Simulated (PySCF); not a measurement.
Species: (H2In-mu-OMe)2, C2H10In2O2.
Geometry (PBE0-D3(BJ)/def2-SVP, Å), atoms numbered from 1 in this order:
```
atom  x, y, z in Å
In1    1.3140   -0.5108    1.0676
H2     2.0324    1.0305    1.3539
H3     1.6448   -2.1181    1.5734
O4    -0.8362   -0.2301    1.1351
C5    -1.4816    0.6824    1.9809
In6   -1.3812   -0.5809   -0.9359
H7    -1.9214   -2.2047   -1.0652
H8    -1.8963    0.9373   -1.5723
O9     0.7868   -0.5856   -1.0364
C10    1.5181    0.0387   -2.0567
H11   -2.0309    0.1631    2.7873
H12   -2.2081    1.3056    1.4279
H13   -0.7633    1.3754    2.4567
H14    1.9339   -0.7026   -2.7629
H15    2.3628    0.6240   -1.6500
H16    0.8918    0.7420   -2.6369
```

Computed with PySCF, PBE0-D3(BJ)/def2-SVP geometry optimisation, gas phase, def2 core potentials past Kr.

Masses are those of the commonest isotopes; rigid-rotor values at the optimised geometry. The values belong to one conformer.

Give the principal moments of inertia and the rotational constants in cm⁻¹.

Ia = 302.13, Ib = 710.64, Ic = 938.34 u·Å²; 505379 MHz·u·Å²/I gives 1673, 711.2 and 538.6 MHz, that is A = 0.05580, B = 0.02372, C = 0.01797 cm⁻¹.

Classify the top.

An asymmetric top; Ray's κ = -0.696.

What does the inertial defect say?

Not planar: Δ = Ic − Ia − Ib = -74.42 u·Å². For a rigid frame Δ = −2 Σ m c², so Σ m c² = 37.21 u·Å² lies off the ab plane: 18.88 from hydrogen and 18.33 from heavier atoms. The atom farthest from that plane is 1.74 Å away.

Give the other two planar moments, Paa and Pbb, and the rms extents of the mass along the axes.

Paa = Σ m a² = (Ib + Ic − Ia)/2 = 673.43 and Pbb = Σ m b² = (Ia + Ic − Ib)/2 = 264.92 u·Å². With the mass M = 295.88 u, the rms extents √(P/M) along a, b and c are 1.51, 0.95, 0.35 Å.

Predict some low-J microwave lines.

The dipole components are |μa| = 0.01 D, |μb| = 0.01 D, |μc| = 1.15 D. The squared components, which scale the intensities, stand as 0.00 : 0.00 : 1.00 (a : b : c). Some lines, for components of 0.1 D or more:

```tsv
type	branch	J(Ka,Kc)	MHz	lower level (cm⁻¹)
c	Q	2(1,2) ← 2(0,2)	810	0.124
c	Q	1(1,1) ← 1(0,1)	962	0.042
c	R	1(1,0) ← 0(0,0)	2384	0.000
c	Q	2(2,1) ← 2(1,1)	2885	0.169
c	R	2(1,1) ← 1(0,1)	3806	0.042
c	R	2(2,0) ← 1(1,0)	5578	0.080
c	R	2(2,1) ← 1(1,1)	5729	0.074
```

Not checked by PBE0-D3(BJ)/def2-SVP frequencies. No vibrational averaging or centrifugal distortion is included, and the geometry carries the error of its method. A rigid rotor knows nothing of internal rotation, which can split or shift real lines.

Timing: the PBE0-D3(BJ)/def2-SVP geometry optimisation behind this (16 atoms in its input) took 4 min of wall time on one thread of Arm Neoverse V1, with a peak memory of 0.64 GiB. The host was shared with other jobs, which can slow a run.
